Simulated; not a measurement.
Isoelectronic series with 57 electrons, each ion in its NIST ground configuration. Method: Dirac Kohn-Sham, PBE, spin-unpolarised, spherical densities, finite nucleus; open shells are shared between the two j in proportion to 2j + 1; Fermi nuclear charge, rms radius of each element as measured or else 0.836 A^(1/3) + 0.57 fm; computed with a radial shooting solver on a logarithmic mesh with Libxc functionals. Total energies (hartree) and mean radii <r> (bohr) (* marks an orbital that is empty in some or all of the ions):

ion            configuration  E (hartree)  5p3/2*  5p1/2*  5s1/2*
La              [Xe] 5d1 6s2   -8497.1319   1.830   1.750   1.558
Pr2+                [Xe] 4f3   -9241.5407   1.778   1.694   1.506
Pm4+                [Xe] 4f3  -10023.5564   1.571   1.502   1.370
Eu6+   [Kr] 4d10 4f5 5s2 5p4  -10842.3654   1.451   1.388   1.283
Tb8+   [Kr] 4d10 4f7 5s2 5p2  -11700.2099   1.351   1.292   1.205
Ho10+      [Kr] 4d10 4f9 5s2  -12597.8370   1.266   1.210   1.137
Tm12+      [Kr] 4d10 4f9 5s2  -13535.6579   1.169   1.116   1.058
Lu14+     [Kr] 4d10 4f10 5s1  -14513.0068   1.095   1.044  0.9956
Ta16+         [Kr] 4d10 4f11  -15532.0424   1.031  0.9816  0.9405
Re18+         [Kr] 4d10 4f11  -16593.3725  0.9675  0.9198  0.8856
Ir20+         [Kr] 4d10 4f11  -17697.1970  0.9120  0.8653  0.8366
Au22+         [Kr] 4d10 4f11  -18844.4335  0.8629  0.8169  0.7926
Tl24+         [Kr] 4d10 4f11  -20036.0652  0.8191  0.7735  0.7528
Bi26+         [Kr] 4d10 4f11  -21273.1634  0.7796  0.7344  0.7167
At28+         [Kr] 4d10 4f11  -22556.9711  0.7439  0.6988  0.6837
Fr30+         [Kr] 4d10 4f11  -23888.3498  0.7115  0.6663  0.6534
Ac32+         [Kr] 4d10 4f11  -25269.5285  0.6818  0.6365  0.6254
Pa34+         [Kr] 4d10 4f11  -26701.4143  0.6545  0.6090  0.5995
Np36+         [Kr] 4d10 4f11  -28185.7611  0.6293  0.5835  0.5754

Time and hardware: 19 timed runs behind this took 0.17 to 0.28 s of wall time each (median 0.2 s), on one thread (processor not recorded).
